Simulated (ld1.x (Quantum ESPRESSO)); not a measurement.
## An odd input for ld1.x (Quantum ESPRESSO) 7.5 (Br)

Command:

```bash
ld1.x < Br.in > Br.out
```

Input:

```
&input
   title='Br', zed=35., rel=0, dft='PZ', iswitch=3,
   config='[Ar] 3d10 4s2 4p3',
   nld=2, rlderiv=1.65, eminld=-5.0, emaxld=5.0, deld=0.02
 /
 &inputp
   pseudotype=2, tm=.false., lloc=0,
   nlcc=.true., new_core_ps=.true.,
   file_pseudopw='Br.UPF', file_wfcaegen='ae.wfc', file_wfcncgen='nc.wfc', file_beta='beta', file_chi='chi'
 /
2
4P  2  1   4.00   0.00  1.15  1.15  0.0
4S  1  0   2.00   0.00  1.50  1.50  0.0
 &test
   configts(1)='4s2 4p3'
 /
```

This is an input that runs to its end, with one change: occupation of 4P in the list raised by one against config. The unchanged file is no sound one. Note: ghost state, extra bound levels that the all-electron valence spectrum of the same l lacks: p at -16.9 eV. A true bound ghost makes a file unfit for plane-wave use.

How does the run end?

The program refuses the input: "ld1_setup: mismatched all-electron/pseudo occupations".

```
Program LD1 v.7.5

 %%%%%%%%%%%%%%%%%%%%%%%%%%%%%%%%%%%%%%%%%%%%%%%%%%%%%%%%%%%%%%%%%%%%%%%%%%%%%%
     Error in routine ld1_setup (1):
     mismatched all-electron/pseudo occupations
 %%%%%%%%%%%%%%%%%%%%%%%%%%%%%%%%%%%%%%%%%%%%%%%%%%%%%%%%%%%%%%%%%%%%%%%%%%%%%%

     stopping ...
```
